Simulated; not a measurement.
Two members of one family (Series InMe2X), computed with an electronic-structure code in the gas phase; def2 core potentials for In, no spin–orbit coupling. The two geometries come from different levels. Binding counts from free atoms in the multiplicity of their measured ground term, without zero-point energy. The structures are stationary points that may keep the symmetry of their start.

First: InMe2Cl (singlet, charge 0, PBE0-D4/def2-SVP geometry).

```xyz
10

In    0.385    0.145    0.228
C    -1.376    0.390    1.433
H    -1.817   -0.594    1.653
H    -2.123    0.995    0.899
H    -1.105    0.887    2.374
C     0.864   -0.584   -1.736
H     0.398    0.059   -2.497
H     0.484   -1.608   -1.865
H     1.954   -0.576   -1.869
Cl    2.337    0.885    1.381
```

```tsv
level	HOMO (eV)	LUMO (eV)	gap (eV)	binding per atom (eV)
PBE-D4/def2-SVP	-6.16	-1.80	4.36	3.51
r2SCAN-D4/def2-TZVP	-6.62	-1.68	4.94	3.49
r2SCAN-D4/def2-TZVPD	-6.64	-1.70	4.94	3.49
LC-ωPBE/def2-TZVP	-10.24	0.71	10.95	3.47
ωB97X-V/def2-TZVP	-9.86	0.55	10.41	3.49
```

Second: InMe2(OH) (singlet, charge 0, PBE-D4/def2-SVP geometry).

```xyz
11

In   -0.2420    0.1091    0.0113
C     0.9569    1.7781    0.7058
H     1.8051    1.4415    1.3315
H     0.3039    2.4567    1.2855
H     1.3548    2.3258   -0.1718
C     0.1403   -1.9482   -0.6044
H     0.8165   -1.9508   -1.4815
H    -0.8044   -2.4592   -0.8683
H     0.6345   -2.4942    0.2230
O    -2.1886    0.7236   -0.0512
H    -2.7771    0.0176   -0.3799
```

Q: Estimate how these quantities change from the first to the second (second minus first).

A: 
| level | Δ HOMO (eV) | Δ LUMO (eV) | Δ gap (eV) | Δ binding per atom (eV) |
| --- | --- | --- | --- | --- |
| PBE-D4/def2-SVP | 0.29 | 0.47 | 0.18 | 0.08 |
| r2SCAN-D4/def2-TZVP | 0.16 | 0.47 | 0.32 | 0.07 |
| r2SCAN-D4/def2-TZVPD | 0.13 | 0.46 | 0.33 | 0.07 |
| LC-ωPBE/def2-TZVP | 0.14 | 0.37 | 0.24 | 0.07 |
| ωB97X-V/def2-TZVP | 0.14 | 0.39 | 0.25 | 0.07 |

Timing: 21 timed runs behind this (inputs of 10 to 11 atoms) needed 0.65 to 54 s of wall time each (median 7.5 s), on 2 to 4 threads of Arm Neoverse V1 or Arm Neoverse V2. Of these: PBE-D4/def2-SVP single point (2 runs, 10 to 11 atoms), 0.65 to 1.4 s each on 2 to 4 threads; PBE0-D4/def2-TZVP single point (2 runs, 10 to 11 atoms), 1.6 to 7 s each on 2 to 4 threads; r2SCAN-D4/def2-TZVPD single point (4 runs, 10 to 11 atoms), 3.4 to 47 s each on 2 to 4 threads; PBE0-D4/def2-SVP relaxation (10 atoms), 16 s on 2 threads. This isn't a like-for-like benchmark. The hosts were shared with other jobs. The program was a development build.
